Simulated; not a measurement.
Consider the formal loss of a carbene: `C[SiH](F)[SiH3]` → `[CH2]` (triplet) + `F[SiH2][SiH3]`.

Computed with an electronic-structure code on PBE0-D4/def2-TZVP structures; ΔE is electronic, products minus reactants. CCSD(T)/CBS adds triple-zeta CCSD(T) − MP2 to the extrapolated MP2 energy (def2 sets, frozen cores). This one scheme is used for every species. Functionals use def2-TZVPP. B3LYP here is the variant with VWN-RPA as its local correlation; programs differ in this. HSE06 is defined as in plane-wave codes. Triplets are unrestricted, without spin–orbit coupling.

`C[SiH](F)[SiH3]`:

```xyz
11

C     0.176    0.601   -1.617
Si   -0.570   -0.520   -0.334
F    -0.250   -2.046   -0.734
Si    0.289   -0.121    1.813
H     1.263    0.499   -1.650
H    -0.061    1.644   -1.387
H    -0.223    0.372   -2.608
H    -2.052   -0.378   -0.330
H     1.768   -0.284    1.826
H    -0.307   -1.047    2.813
H    -0.033    1.278    2.210
```

`[CH2]` (triplet):

Cartesian coordinates in Å:
```
C 0.003 -0.111 -0.253
H 0.623 0.769 -0.180
H -0.625 -0.658 0.433
```

`F[SiH2][SiH3]`:

Cartesian coordinates in Å:
```
F 0.383 -2.033 -0.929
Si -0.309 -1.101 0.182
Si 0.301 1.134 -0.164
H -1.780 -1.282 0.071
H 0.136 -1.582 1.516
H 1.774 1.301 -0.050
H -0.362 1.964 0.879
H -0.142 1.599 -1.505
```

```csv
level,ΔE (kcal/mol),difference from CCSD(T)/CBS
LDA (SPW92),133.5,17.5
PBE-D4,117.8,1.8
revPBE-D4,114.4,-1.6
BLYP-D4,114.1,-1.9
r2SCAN-D4,111.5,-4.5
PBE0-D4,115.8,-0.2
B3LYP-D4,114.3,-1.7
r2SCANh-D4,111.0,-5.0
r2SCAN0-D4,110.4,-5.6
BHLYP-D4,111.5,-4.5
ωB97X-V,118.3,2.3
ωB97M-V,117.1,1.1
B2PLYP,113.5,-2.5
PBE-QIDH,115.3,-0.7
PBE,116.2,0.2
revPBE,110.1,-5.9
BLYP,110.7,-5.3
r2SCAN,111.0,-5.0
PBE0,114.4,-1.6
B3LYP,111.7,-4.3
r2SCANh,110.6,-5.4
r2SCAN0,109.9,-6.1
HSE06,114.6,-1.4
CAM-B3LYP,113.8,-2.2
LC-ωPBE,113.7,-2.3
RPA@PBE/def2-TZVPP,110.4,-5.6
HF/def2-SVP,80.4,-35.6
CCSD/def2-SVP,107.5,-8.5
CCSD(T)/def2-SVP,109.4,-6.6
HF/def2-TZVPP,79.5,-36.5
MP2/def2-TZVPP,116.5,0.5
SCS-MP2/def2-TZVPP,115.8,-0.2
CCSD/def2-TZVPP,110.3,-5.7
CCSD(T)/def2-TZVPP,113.0,-3.0
HF/def2-QZVPP,79.5,-36.5
MP2/def2-QZVPP,118.2,2.2
SCS-MP2/def2-QZVPP,117.9,1.9
HF/CBS(def2),79.5,-36.5
MP2/CBS(def2),119.5,3.5
CCSD/CBS(def2),113.3,-2.7
CCSD(T)/CBS,116.0,0
```

Task: What do rigid-rotor, harmonic-oscillator terms from PBE0-D4/def2-TZVP frequencies (298.15 K, 1 bar) make of the CCSD(T)/CBS value? (An estimate is asked.)

Result: the program gave: ΔZPE = -7.2 kcal/mol, ΔH = +110.1 kcal/mol, ΔS = 157 J/(mol·K), ΔG = +99.0 kcal/mol. Open shells count their whole term as degenerate.

Largest T1 diagnostic among the species: 0.012.

Leaving LDA and LC-ωPBE aside and taking each functional with its dispersion term where it has one, the values spread over 7.9 kcal/mol, from r2SCAN0-D4 to ωB97X-V. LDA lies +17.3 kcal/mol from PBE without D4. From PBE to PBE0 (25 % exact exchange), in def2-TZVPP and without D4, ΔE moves by −1.8 kcal/mol.

CCSD(T)/CBS has its own doubt, a few kJ/mol and more with outer-core shells, so smaller differences from it don't rank the levels.

Wall times of runs on species here (3 to 11 atoms): BLYP-D4/def2-TZVPP single point (3 runs), 0.45 to 1.9 s each on 2 to 4 threads; BHLYP-D4/def2-TZVPP single point (3 runs), 0.41 to 1.9 s each on 2 to 4 threads; B3LYP-D4/def2-TZVPP single point (3 runs), 0.66 to 3.2 s each on 2 to 4 threads; wB97X-V/def2-TZVPP single point (3 runs), 0.96 to 4.9 s each on 2 to 4 threads; CCSD(T)/def2-QZVPP single point, 5.5 s on 2 threads; PBE0-D4/def2-TZVP vibrational analysis (3 runs), 1.9 s to 1.7 min each on 2 to 4 threads. They ran on AMD EPYC 7R13 or Intel Xeon Platinum 8488C (where recorded). Some hosts were shared, so the times are rough. The program was a development build.
